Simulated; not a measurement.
Cost and result up the ladder for Cu(NCMe)(OH) (C₂H₄CuNO) (9 atoms). The state is a singlet with charge 0. Geometry: PBE0-D4/def2-SVP.

```xyz
9

C    -0.453    0.547    0.356
C    -1.177    1.641    0.967
Cu    1.043   -1.706   -0.900
N     0.126   -0.327   -0.132
O     1.872   -3.102   -1.618
H    -2.030    1.251    1.541
H    -1.551    2.327    0.193
H    -0.516    2.198    1.648
H     2.686   -2.830   -2.055
```

The program on 2 threads of Intel Xeon 6975P-C on a shared host. Times are rough, and most runs start from the orbitals of an earlier one. PBE0-D4/def2-TZVP serves as the yardstick here, not as an exact answer. Differences are given only for rows in sets of like size (and for xTB, whose basis is part of the method), since another set adds its own error. Binding counts from free atoms at the same level (C triplet, Cu doublet, N quartet, O triplet, H doublet; other spins of the atoms weren't run), without zero-point energy or a counterpoise term.

LC-ωPBE has ω = 0.4 bohr⁻¹. B3LYP takes the VWN-RPA correlation. Correlated methods freeze 13 core orbitals. The rows differ in basis, and correlated rows in double-zeta sets carry the largest basis error. No other spin state of charge 0 was run.

Correlated methods converge slowly with the basis, most of all in double-zeta sets.

| level | functions | wall time |
| --- | --- | --- |
| PBE-D4/def2-SVP | 107 | 0.8 s |
| PBE0-D4/def2-SVP | 107 | 1.2 s |
| PBE-D4/def2-TZVP (with forces) | 193 | 1.9 s |
| LC-ωPBE/def2-TZVP | 193 | 2.1 s |
| B3LYP-D4/def2-TZVP | 193 | 2.4 s |
| MP2/def2-TZVP | 193 | 2.5 s |
| PBE0-D4/def2-TZVP | 193 | 2.5 s |
| r2SCAN-D4/def2-TZVP | 193 | 2.8 s |
| B97M-V/def2-TZVP | 193 | 6.5 s |
| CCSD(T)/def2-SVP | 107 | 6.5 s |

Question: Estimate what each level gives for the binding energy per atom (eV).

Answer: 
```csv
level,binding energy per atom (eV),difference from PBE0-D4/def2-TZVP (eV),remarks
PBE-D4/def2-SVP,4.23,–,–
PBE0-D4/def2-SVP,4.04,–,–
PBE-D4/def2-TZVP (with forces),4.17,0.17,–
LC-ωPBE/def2-TZVP,4.00,0.01,–
B3LYP-D4/def2-TZVP,4.00,0.01,–
MP2/def2-TZVP,4.00,0.00,test for broken spin undecided
PBE0-D4/def2-TZVP,4.00,0.00,–
r2SCAN-D4/def2-TZVP,4.04,0.04,–
B97M-V/def2-TZVP,4.01,0.02,–
CCSD(T)/def2-SVP,3.78,–,test for broken spin undecided
```
